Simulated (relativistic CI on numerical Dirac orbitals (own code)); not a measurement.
# One change at a time: Bh⁸²⁺

Base calculation: Dirac-Coulomb-Breit CI, orbitals from a KLI potential per configuration, model QED, unscaled Slater integrals.

Configurations in the expansion (outside the closed core [Ne]): 3s2.3p6.3d7, 3s2.3p5.3d8, 3s2.3p4.3d9, 3s.3p6.3d8, 3p6.3d9, 3s.3p5.3d9, 3s2.3p6.3d6.4s, 3s2.3p6.3d6.4p, 3s2.3p4.3d8.4s, 3s2.3p6.3d6.4d, 3s2.3p5.3d7.4s, 3s2.3p6.3d6.4f, 3s2.3p4.3d8.4p, 3s2.3p6.3d5.4s2, 3s2.3p5.3d7.4p, 3s2.3p4.3d8.4d, 3s2.3p6.3d5.4s.4p, 3s.3p5.3d8.4s, 3s2.3p5.3d7.4d, 3s2.3p6.3d5.4s.4d, 3s2.3p6.3d6.5s, 3s2.3p6.3d5.4p2, 3s2.3p5.3d6.4s2, 3s2.3p5.3d7.4f, 3s.3p6.3d7.4s, 3s2.3p6.3d6.5p, 3s.3p5.3d8.4d, 3s2.3p6.3d6.5d, 3s2.3p6.3d6.5f, 3p6.3d8.4s, 3s.3p6.3d7.4p, 3p6.3d8.4p, 3s2.3p5.3d7.5s, 3p6.3d7.4s2. Levels of other configurations are missing.

The lowest level and the first level of each name with at least 55 % of one term (blank where a level has no safe partner in the second run):

```tsv
Level	Base (eV)	Shift (eV)
3s2.3p6.3d7 4F_9/2	0.00	0.00
3s2.3p6.3d7 4F_7/2	389.82	-0.24
3s2.3p6.3d7 2H_11/2	409.82	-0.08
3s2.3p6.3d7 2F_7/2	425.32	-0.02
3s2.3p6.3d7 2F_5/2	431.22	-0.06
3s2.3p6.3d7 2D_3/2	463.84	-0.22
3s2.3p6.3d7 4F_5/2	789.85	-0.41
3s2.3p5.3d8 4G°_11/2	957.23	-1.28
3s2.3p5.3d8 4F°_9/2	986.96	-0.51
3s2.3p5.3d8 2P°_1/2	1008.79	-0.23
3s2.3p5.3d8 2P°_3/2	1034.07	+0.10
3s2.3p5.3d8 4G°_9/2	1358.29	-1.27
3s2.3p5.3d8 2H°_11/2	1388.05	-1.23
3s2.3p5.3d8 2G°_9/2	1421.93	-0.60
```

At this charge energies of transitions that change n are usually good to better than 1 %, and those within a shell (Δn = 0) to a few per cent.

**Question.** One thing was changed in a second run, which moved the levels as shown. Which?
A. P86 correlation estimate
B. QED terms removed
C. only the first 3 configurations
D. Breit term removed
E. one mean potential for all configurations

**Answer.** C. Only the first 3 configurations. With fewer configurations the levels that remain lose their mixing partners.

LS names give the leading component of a level, which can be under half, so a name can repeat, a term be missing and a line seem to break the LS rules.

Run times: of two timed runs behind this, the shorter took 0.2 s of wall time and the longer 13 s, on one thread (processor not recorded).
